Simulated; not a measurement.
Consider the cleavage of the Si–Sb bond: `N[SiH2][SbH][OH]` + `C[SiH2]O` → `C[SiH2]O[SiH2]N` + `[OH][SbH2]`.

Isolated molecules relaxed with PBE0-D4/def2-TZVP; ΔE leaves out vibrations. CCSD(T)/CBS is the MP2 limit (def2-TZVPP, def2-QZVPP) plus CCSD(T) − MP2 in def2-TZVPP, frozen cores. This one scheme is used for every species. Elements past krypton have def2 core potentials. For Sb outer-core shells are correlated without core-valence functions, which leaves a few kJ/mol of doubt a bond. One conformer a species, not always the lowest.

| species | CCSD/def2-TZVPP energy (Eh) |
| --- | --- |
| `N[SiH2][SbH][OH]` | -662.06104 |
| `C[SiH2]O` | -405.86118 |
| `C[SiH2]O[SiH2]N` | -751.46385 |
| `[OH][SbH2]` | -316.50151 |

(1) Work out ΔE.

Largest T1 diagnostic among the species: 0.014.

## Answers

(1) ΔE = (-751.46385) + (-316.50151) − (-662.06104) − (-405.86118) = -0.04314 Eh = -113.3 kJ/mol. CCSD(T)/CBS gives -102.6 kJ/mol.

In def2-TZVPP, CCSD(T) changes the Hartree–Fock value by +21.0 kJ/mol (the triples alone add +3.4 kJ/mol) and MP2 changes it by +23.0 kJ/mol. From PBE to PBE0 (25 % exact exchange), in def2-TZVPP and without D4, ΔE moves by −7.9 kJ/mol.

Wall times of runs on species here (5 to 14 atoms): PBE0-D4/def2-TZVPP single point (4 runs), 1.1 to 3.2 s each; CCSD(T)/def2-TZVPP single point (4 runs), 12 s to 12 min each. They ran on 2 to 4 threads of Arm Neoverse V1 or Arm Neoverse V2 (where recorded). Some hosts were shared, and the program was a development build.
